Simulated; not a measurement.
Results of a calculation; reference values are marked as such.
All-electron atom: Cm2+ in [Rn] 5f7 7s1 (not the ground configuration).

Code: a radial shooting solver on a logarithmic mesh with Libxc functionals. Model: scalar-relativistic Kohn-Sham, PBEsol, spin-polarised, spherical densities, point nucleus; open shells are filled with parallel spins first (spin-orbit coupling, left out, can overturn this in heavy ions).

Energy parts (hartree):
part                       energy
total                 -31217.8274
kinetic                37501.9694
electron-nucleus      -79696.5330
Hartree                11479.2822
exchange-correlation    -502.5460

Orbitals (lengths in bohr, moments of r in powers of bohr; r(90%) holds 90 % of the orbital's charge):
\begin{tabular}{lrrrrr}
orbital & occ. & eigenvalue (hartree) & <1/r> & <r> & r(90%) \\ \hline
1s up & 1 & -4739.189 & 133.3 & 0.01278 & 0.0238 \\
1s down & 1 & -4739.189 & 133.3 & 0.01278 & 0.0238 \\
2s up & 1 & -901.3742 & 31.42 & 0.05364 & 0.0840 \\
2s down & 1 & -901.3728 & 31.42 & 0.05364 & 0.0840 \\
2p up & 3 & -736.3325 & 25.51 & 0.05066 & 0.0830 \\
2p down & 3 & -736.3312 & 25.51 & 0.05066 & 0.0830 \\
3s up & 1 & -231.2044 & 11.52 & 0.1386 & 0.204 \\
3s down & 1 & -231.1739 & 11.52 & 0.1385 & 0.204 \\
3p up & 3 & -185.9019 & 9.877 & 0.1439 & 0.215 \\
3p down & 3 & -185.8699 & 9.878 & 0.1439 & 0.215 \\
3d up & 5 & -149.3837 & 9.117 & 0.1312 & 0.203 \\
3d down & 5 & -149.3583 & 9.117 & 0.1312 & 0.203 \\
4s up & 1 & -60.87654 & 5.040 & 0.2987 & 0.427 \\
4s down & 1 & -60.85568 & 5.039 & 0.2987 & 0.427 \\
4p up & 3 & -46.11714 & 4.375 & 0.3239 & 0.467 \\
4p down & 3 & -46.09901 & 4.375 & 0.3239 & 0.467 \\
4d up & 5 & -32.23580 & 3.951 & 0.3352 & 0.495 \\
4d down & 5 & -32.21570 & 3.951 & 0.3352 & 0.495 \\
4f up & 7 & -17.84695 & 3.613 & 0.3276 & 0.505 \\
4f down & 7 & -17.81654 & 3.613 & 0.3275 & 0.504 \\
5s up & 1 & -14.35092 & 2.304 & 0.6134 & 0.865 \\
5s down & 1 & -14.25355 & 2.312 & 0.6118 & 0.862 \\
5p up & 3 & -9.70074 & 1.971 & 0.6934 & 0.985 \\
5p down & 3 & -9.57530 & 1.979 & 0.6912 & 0.982 \\
5d up & 5 & -5.06797 & 1.647 & 0.8060 & 1.17 \\
5d down & 5 & -4.91774 & 1.655 & 0.8033 & 1.17 \\
5f up & 7 & -0.87465 & 1.105 & 1.199 & 1.91 \\
5f down & 0 & -0.72342 & 1.086 & 1.233 & 1.99 \\
6s up & 1 & -2.68823 & 0.9917 & 1.336 & 1.90 \\
6s down & 1 & -2.54402 & 0.9799 & 1.349 & 1.92 \\
6p up & 3 & -1.56136 & 0.7824 & 1.653 & 2.38 \\
6p down & 3 & -1.45059 & 0.7672 & 1.679 & 2.42 \\
7s up & 1 & -0.63501 & 0.3911 & 3.217 & 4.57 \\
7s down & 0 & -0.57293 & 0.3848 & 3.269 & 4.64 \\
\end{tabular}

The highest occupied level is 7s up at -17.279 eV. The configuration is held as typed, so some empty levels lie below it. Spin moment in Bohr magnetons: 8. Summed over all electrons, <r^2> = 62.24 bohr^2, which gives a Langevin (diamagnetic) susceptibility term of -49.3 x 10^-6 cm^3/mol. The density falls to 0.001 e/bohr^3 at r = 4.21 bohr.

The calculation behind this needed 0.39 s on one thread (processor not recorded).
